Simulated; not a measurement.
Pt3+, configuration [Xe] 4f14 5d6 6s1 (not the ground configuration).

All-electron calculation, Dirac Kohn-Sham, exchange-only B88, spin-unpolarised, spherical densities, finite nucleus; open shells fill j = l - 1/2 first; Fermi nuclear charge, rms radius 5.427 fm. Program: a radial shooting solver on a logarithmic mesh with Libxc functionals.

Energy parts (hartree):
part                   energy
total             -18437.3681
kinetic            21087.3132
electron-nucleus  -46249.9271
Hartree             7077.9245
exchange            -352.6787

Orbitals (lengths in bohr, moments of r in powers of bohr; <r^-3> diverges for s and p1/2; r(max) is where P^2 peaks; r(90%) holds 90 % of the orbital's charge):
orbital  occ.  eigenvalue (hartree)   <1/r>  <r^-3>  r(90%)   r(max)
1s1/2       2             -2878.123   93.90       -  0.0313  0.01062
2s1/2       2             -506.4119   23.03       -   0.112  0.06144
2p1/2       2             -485.5888   23.00       -  0.0984  0.04532
2p3/2       4             -422.0366   18.86   19620   0.110  0.05258
3s1/2       2             -119.9995   8.456       -   0.275   0.1729
3p1/2       2             -110.6167   8.373       -   0.266   0.1614
3p3/2       4             -96.64682   7.295    4537   0.288   0.1762
3d3/2       4             -80.96218   7.193   790.8   0.261   0.1374
3d5/2       6             -77.95056   6.946   659.3   0.267   0.1415
4s1/2       2             -26.86482   3.574       -   0.596   0.3903
4p1/2       2             -22.87807   3.465       -   0.607   0.3888
4p3/2       4             -19.54954   3.090    1083   0.656   0.4194
4d3/2       4             -13.00570   2.885   168.6   0.690   0.4129
4d5/2       6             -12.38672   2.798   137.4   0.706   0.4224
5s1/2       2              -5.10304   1.442       -    1.35   0.8686
4f5/2       6              -4.02598   2.409   27.98   0.826   0.3825
4f7/2       8              -3.89886   2.375   26.60   0.838   0.3872
5p1/2       2              -3.81913   1.319       -    1.48   0.9189
5p3/2       4              -3.25373   1.186   181.4    1.62   0.9976
5d3/2       4              -1.51182  0.9019   17.48    2.18    1.199
5d5/2       2              -1.44920  0.8728   13.96    2.24    1.232
6s1/2       1              -1.20977  0.5556       -    3.30    2.090

The highest occupied level is 6s1/2 at -32.919 eV. The density falls to 0.001 e/bohr^3 at r = 3.59 bohr.

Time and hardware: the calculation behind this took 0.22 s (wall time) on one thread (processor not recorded).
